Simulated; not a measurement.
One start relaxed at several levels (unnamed code in def2-TZVP; PBE unrestricted, r2SCAN unrestricted, B3LYP (VWN5) unrestricted, PBE0 unrestricted): BBr3, multiplicity 1.

```xyz
4

B      0.0103    -0.0032     0.0139
Br    -1.4932    -1.1503    -0.1396
Br    -0.0388     1.6969    -0.8896
Br     1.5217    -0.5434     1.0153
```
Charge 0, spin multiplicity 1.

Bonds are judged by distance (1.2 times the sum of covalent radii, 1.32 for bridging hydrogen, 1.5 where pieces are held stiffly; atoms across a flat four-ring of two O, N, S or halogen bridges, and doubly bridged s-block atoms, are not joined).

```json
[
 {"level": "PBE", "first stationary point": "minimum", "lowering from it (kcal/mol)": "0.0", "final structure": "same bonds, trigonal planar", "point group": "D3h", "B–Br bonds (Å)": "1.910", "lowest mode (cm⁻¹)": "146", "rough cost (core-s, shared machine)": "100"},
 {"level": "r2SCAN", "first stationary point": "minimum", "lowering from it (kcal/mol)": "0.0", "final structure": "same bonds, trigonal planar", "point group": "D3h", "B–Br bonds (Å)": "1.902", "lowest mode (cm⁻¹)": "152", "rough cost (core-s, shared machine)": "200"},
 {"level": "B3LYP (VWN5)", "first stationary point": "minimum", "lowering from it (kcal/mol)": "0.0", "final structure": "same bonds, trigonal planar", "point group": "D3h", "B–Br bonds (Å)": "1.910", "lowest mode (cm⁻¹)": "150", "rough cost (core-s, shared machine)": "400"},
 {"level": "PBE0", "first stationary point": "minimum", "lowering from it (kcal/mol)": "0.0", "final structure": "same bonds, trigonal planar", "point group": "D3h", "B–Br bonds (Å)": "1.897", "lowest mode (cm⁻¹)": "151", "rough cost (core-s, shared machine)": "500"}
]
```

No other multiplicity that converged ends lower. At the end point <S²> = 0.00.
